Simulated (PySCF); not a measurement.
## Gd(III) with different ligands

Computed with PySCF 2.14.0, PBE0, def2-SVP on the ligands, density fitting, scalar-relativistic core potentials, no spin-orbit coupling, vacuum. The metal has lcecp-1-SVP with ECP53. Each complex is relaxed within the symmetry of a template of the same shape. Distances are means of the shortest metal–ligand contacts, charges and spins Mulliken's; removal energies are rigid, with the ligand's formal charge and no counterpoise, so too large; for an anion taken off a cation in vacuum most of it is the attraction of opposite charges, and multiply charged cations can part far more cheaply with an electron moved from ligand to metal. lcecp potentials hold a fixed number of 4f electrons in the core, out of states, spins and gaps. Ligands: MeCN acetonitrile.

| complex | point group | M–first ligand (Å) | charge on M (e) | removal of one first-named ligand (eV) | strongest infrared band, degenerate modes summed (cm⁻¹) | unstable modes (below −25 cm⁻¹) |
| --- | --- | --- | --- | --- | --- | --- |
| [Gd(MeCN)]3+ | C3v | 2.151 | 2.35 | 7.50 | 2186 | 0 |
| [Gd(H2CO)]3+ | C2v | 2.093 | 2.45 | 6.32 | 1437 | 0 |
| [Gd(HCN)]3+ | C∞v | 2.235 | 2.51 | 5.68 | 2143 | 0 |
| [Gd(PH3)]3+ | C3v | 2.928 | 2.31 | 5.60 | – | 0 |

**Question.** A further member has point group C2v, M–first ligand (Å) 2.200, charge on M (e) 2.56, removal of one first-named ligand (eV) 5.09, strongest infrared band, degenerate modes summed (cm⁻¹) 3399, unstable modes (below −25 cm⁻¹) 0. Which complex is it?

**Answer.** [Gd(H2O)]3+. Other answers can fit too; this one was computed.

One start shape was tried for each, so a minimum needn't be the lowest isomer.

Run times: 20 timed runs behind this (inputs of 4 to 7 atoms) needed 0.1 s to 3.8 min of wall time each (median 8.9 s), on 2 threads of various AMD EPYC, Arm Neoverse and Intel Xeon processors. The hosts were shared, so the times are rough.
